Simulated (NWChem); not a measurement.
System meant: C₂H₅AlFN; SMILES of its parts N#CC.[AlH2][F]

Here is an NWChem input.

```
start job
memory heap 200 mb stack 900 mb global 1100 mb
geometry units angstroms noautosym nocenter noautoz
  Al    -1.152667     0.127953    -1.289753
  H     -1.174638    -1.376709    -1.820154
  H     -2.446082     0.797536    -0.638483
  F     -0.130595     1.179255    -2.124111
  C      1.460550    -0.407414     2.510688
  C      0.642602    -0.245771     1.329961
  N     -0.006389    -0.114244     0.388408
  H      1.262268     0.413219     3.215143
  H      2.522928    -0.393703     2.228157
  H      1.227583    -1.366216     2.995594
end
basis spherical
  * library def2-svp
end
dft
  xc xtpss03 ctpss03
  iterations 150
end
property
  shielding
end
task dft property
```

End of the output:

```
 Vector   26  Occ=0.000000D+00  E= 1.287425D-03
              MO Center=  1.4D+00, -4.0D-01,  2.4D+00, r^2= 5.5D+00
   Bfn.  Coefficient  Atom+Function         Bfn.  Coefficient  Atom+Function
  ----- ------------  ---------------      ----- ------------  ---------------
    45      2.320133   5 C  s                86     -1.008263   8 H  s
    91     -1.010303   9 H  s                96     -1.011109  10 H  s
    59     -0.993052   6 C  s                73      0.673022   7 N  s
    44      0.321391   5 C  s                 4     -0.315208   1 Al s
    13     -0.215809   1 Al pz               43     -0.157278   5 C  s

 center of mass
 --------------
 x =  -0.14924097 y =   0.30732036 z =  -0.37361606

 moments of inertia (a.u.)
 ------------------
        1023.053194184681          61.741724320391        -412.127805337699
          61.741724320391        1205.051379753525         241.599900127433
        -412.127805337699         241.599900127433         411.741869267722

     Multipole analysis of the density
     ---------------------------------

     L   x y z        total         alpha         beta         nuclear
     -   - - -        -----         -----         ----         -------
     0   0 0 0     -0.000000    -23.000000    -23.000000     46.000000

     1   1 0 0      1.634340      2.889990      2.889990     -4.145639
     1   0 1 0     -0.635112     -5.639018     -5.639018     10.642924
     1   0 0 1      2.926868      5.375905      5.375905     -7.824941

     2   2 0 0    -26.918062   -101.899147   -101.899147    176.880231
     2   1 1 0     -0.684850     18.046226     18.046226    -36.777301
     2   1 0 1      4.361436   -115.650941   -115.650941    235.663318
     2   0 2 0    -29.610038    -48.555158    -48.555158     67.500277
     2   0 1 1     -0.343809     61.862867     61.862867   -124.069543
     2   0 0 2    -22.926129   -260.933699   -260.933699    498.941268

          -----------------------------------------
          Chemical Shielding Tensors (GIAO, in ppm)
          -----------------------------------------

 ------------------------------------------------------------------------
  xtpss03: d2 not coded                    0
 ------------------------------------------------------------------------
 ------------------------------------------------------------------------
  current input line :
    25: task dft property
 ------------------------------------------------------------------------
 ------------------------------------------------------------------------
 This error has not yet been assigned to a category
 ------------------------------------------------------------------------
 For more information see the NWChem manual at https://nwchemgit.github.io

0: xtpss03: d2 not coded:Received an Error in Communication
```

Task: Find the fault in this run and fix the input.

Result: The run crashed. Cause: this functional's second derivatives, which shieldings need, aren't coded here; the fix takes a hybrid GGA instead. This input runs:
```
start job
memory heap 200 mb stack 900 mb global 1100 mb
geometry units angstroms noautosym nocenter noautoz
  Al    -1.152667     0.127953    -1.289753
  H     -1.174638    -1.376709    -1.820154
  H     -2.446082     0.797536    -0.638483
  F     -0.130595     1.179255    -2.124111
  C      1.460550    -0.407414     2.510688
  C      0.642602    -0.245771     1.329961
  N     -0.006389    -0.114244     0.388408
  H      1.262268     0.413219     3.215143
  H      2.522928    -0.393703     2.228157
  H      1.227583    -1.366216     2.995594
end
basis spherical
  * library def2-svp
end
dft
  xc pbe0
  iterations 150
end
property
  shielding
end
task dft property
```
It converges to -475.68305 Ha (PBE0/def2-SVP, GIAO).
